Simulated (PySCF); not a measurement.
Someone meant to run PBE0/STO-3G run with PySCF on C8H12, charge -1, doublet, at a GFN2-xTB geometry (a state made from the parent by changing its charge; the spin is typed, not shown lowest) (in this run its highest filled SCF level lies above zero, so its values depend strongly on the basis, on diffuse functions most of all).

PySCF was given this input:
```python
from pyscf import gto, scf, dft

mol = gto.M(
    atom='''
C    -0.69087412   -1.74553618   -0.18585767
C     0.68862544   -1.74702532   -0.18012278
C     1.52375294   -0.58781095   -0.54879789
C     1.52040289    0.58452485    0.56145313
C     0.69087412    1.74553618    0.18585767
Cc    -0.68862544    1.74702532    0.18012278
C    -1.52375294    0.58781095    0.54879789
C    -1.52040289   -0.58452485   -0.56145313
H    -1.20491430   -2.57513596    0.29530008
H     1.19685513   -2.57772862    0.30528478
H     1.17729101   -0.12804771   -1.47804495
H     2.56346734   -0.90412835   -0.69801976
H     2.55952115    0.89859820    0.71931718
H     1.16523511    0.12551900    1.48778336
H     1.20491430    2.57513596   -0.29530008
H    -1.19685513    2.57772862   -0.30528478
H    -1.17729101    0.12804771    1.47804495
H    -2.56346734    0.90412835    0.69801976
H    -1.16523511   -0.12551900   -1.48778336
H    -2.55952115   -0.89859820   -0.71931718
''',
    basis='sto-3g',
    charge=-1,
    spin=1,
    verbose=4,
)

mf = dft.UKS(mol)
mf.xc = 'pbe0'
mf.kernel()
```

It wrote (shortened):

```
Traceback (most recent call last):
  File "input.py", line 3, in <module>
  File "site-packages/pyscf/gto/mole.py", line 119, in M
  File "site-packages/pyscf/gto/mole.py", line 2558, in build
  File "site-packages/pyscf/gto/mole.py", line 394, in format_atom
  File "site-packages/pyscf/gto/mole.py", line 394, in <listcomp>
  File "site-packages/pyscf/gto/mole.py", line 373, in str2atm
  File "site-packages/pyscf/data/elements.py", line 1218, in _atom_symbol
RuntimeError: Unsupported atom symbol CC
```

**Question.** Why isn't this the intended calculation, and what should change?

**Answer.** The element symbol of atom 6 was typed as Cc. The program stops before any SCF cycle: `RuntimeError: Unsupported atom symbol CC`. Mend: type C.
```diff
     atom='''
-C    -0.69087412   -1.74553618   -0.18585767
-C     0.68862544   -1.74702532   -0.18012278
-C     1.52375294   -0.58781095   -0.54879789
-C     1.52040289    0.58452485    0.56145313
-C     0.69087412    1.74553618    0.18585767
-Cc    -0.68862544    1.74702532    0.18012278
-C    -1.52375294    0.58781095    0.54879789
-C    -1.52040289   -0.58452485   -0.56145313
-H    -1.20491430   -2.57513596    0.29530008
-H     1.19685513   -2.57772862    0.30528478
-H     1.17729101   -0.12804771   -1.47804495
-H     2.56346734   -0.90412835   -0.69801976
-H     2.55952115    0.89859820    0.71931718
-H     1.16523511    0.12551900    1.48778336
-H     1.20491430    2.57513596   -0.29530008
-H    -1.19685513    2.57772862   -0.30528478
-H    -1.17729101    0.12804771    1.47804495
-H    -2.56346734    0.90412835    0.69801976
-H    -1.16523511   -0.12551900   -1.48778336
-H    -2.55952115   -0.89859820   -0.71931718
+C    -0.690874   -1.745536   -0.185858
+C     0.688625   -1.747025   -0.180123
+C     1.523753   -0.587811   -0.548798
+C     1.520403    0.584525    0.561453
+C     0.690874    1.745536    0.185858
+C    -0.688625    1.747025    0.180123
+C    -1.523753    0.587811    0.548798
+C    -1.520403   -0.584525   -0.561453
+H    -1.204914   -2.575136    0.295300
+H     1.196855   -2.577729    0.305285
+H     1.177291   -0.128048   -1.478045
+H     2.563467   -0.904128   -0.698020
+H     2.559521    0.898598    0.719317
+H     1.165235    0.125519    1.487783
+H     1.204914    2.575136   -0.295300
+H    -1.196855    2.577729   -0.305285
+H    -1.177291    0.128048    1.478045
+H    -2.563467    0.904128    0.698020
+H    -1.165235   -0.125519   -1.487783
+H    -2.559521   -0.898598   -0.719317
 ''',
```
The mended run converges to -307.73875 Eh.
